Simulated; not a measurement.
All-electron atom: the fluorine ion F+ in [He] 2s2 2p3.5 3p0.5 (fractional occupations, a model configuration).

Method: non-relativistic Kohn-Sham, B86b exchange with PBE correlation, spin-polarised, spherical densities, point nucleus; open shells are filled with parallel spins first; computed with a radial shooting solver on a logarithmic mesh with Libxc functionals.

Energy parts (eV):
| part | energy |
|---|---|
| total | -2684.523 |
| kinetic | 2679.111 |
| electron-nucleus | -6241.865 |
| Hartree | 1141.511 |
| exchange-correlation | -263.280 |

Orbitals (lengths in bohr, moments of r in powers of bohr):
| orbital | occ. | eigenvalue (eV) | <r> | <r^4> |
|---|---|---|---|---|
| 1s up | 1 | -692.6962 | 0.1767 | 0.004642 |
| 1s down | 1 | -690.4940 | 0.1762 | 0.004576 |
| 2s up | 1 | -55.5605 | 0.9338 | 2.043 |
| 2s down | 1 | -50.1516 | 0.9569 | 2.308 |
| 2p up | 3 | -36.6371 | 0.9245 | 2.668 |
| 2p down | 0.5 | -31.1593 | 0.9683 | 3.363 |
| 3s up | 0 | -9.0963 | 3.461 | 302.6 |
| 3p up | 0.5 | -6.2978 | 4.156 | 645.4 |
| 3d up | 0 | -3.3243 | 5.724 | 2411 |

The highest occupied level is 3p up at -6.298 eV. The configuration is held as typed, so some empty levels lie below it. Summed over all electrons, <r^2> = 16.05 bohr^2, which gives a Langevin (diamagnetic) susceptibility term of -12.7 x 10^-6 cm^3/mol. The density falls to 0.001 e/bohr^3 at r = 3.41 bohr.

The run behind this took 0.14 s (wall time) on one thread (processor not recorded).
